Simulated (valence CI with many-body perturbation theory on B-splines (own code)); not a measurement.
Which ion has this spectrum?

A relativistic CI+MBPT calculation for an atom or ion with 13 electrons gives these levels (× 10³ cm⁻¹):

| J | Parity | E | g |
| --- | --- | --- | --- |
| 1/2 | odd | 0.00 | 0.61 |
| 1/2 | even | 2642.2 | 1.98 |
| 3/2 | odd | 24422 | 1.30 |
| 3/2 | even | 26590 | 1.56 |
| 5/2 | even | 26850 | 1.30 |
| 3/2 | even | 27046 | 0.96 |
| 1/2 | even | 27268 | 1.30 |
| 3/2 | even | 27735 | 0.83 |
| 3/2 | odd | 29433 | 0.58 |
| 5/2 | odd | 29720 | 0.98 |
| 3/2 | odd | 29746 | 1.16 |
| 1/2 | odd | 30150 | 0.41 |
| 3/2 | odd | 30359 | 1.24 |
| 5/2 | even | 31937 | 1.17 |

The energies are calculated, and their last digits are not significant.

(1) Which is it?
A. Nh100+
B. Ds97+
C. Cn99+
D. Mt96+

## Answers

(1) C. Cn99+, ground level (3s^2 3p1/2) J=1/2.

Timing: the run behind this took 93 s of wall time on one thread of Intel Xeon Platinum 8259CL (Skylake/Cascade Lake). The host was shared, so the time is rough.
